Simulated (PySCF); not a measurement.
BAt⁻ at UHF-MP2

Computed with UHF-MP2; B def2-SVPD, At def2-SVPD with ECP60; scalar-relativistic core potentials (PySCF 2.14).

For BAt⁻, the state is ²Π (doublet), unpaired electrons π ↑ and the bond length is 2.554 Å. The harmonic wavenumber is 269 cm⁻¹, the force constant is 0.447 mdyn/Å and the rotational constant Be is 0.2470 cm⁻¹. The anharmonicity ωexe is 3.79 cm⁻¹ and the vibration–rotation constant αe is 0.00401 cm⁻¹.

Correlated steps freeze 5 core orbitals. Spin–orbit coupling is left out, which matters for elements this heavy, above all for dissociation energies. The state is the lowest determinant that a PBE0 search found; another state may lie lower at other levels.
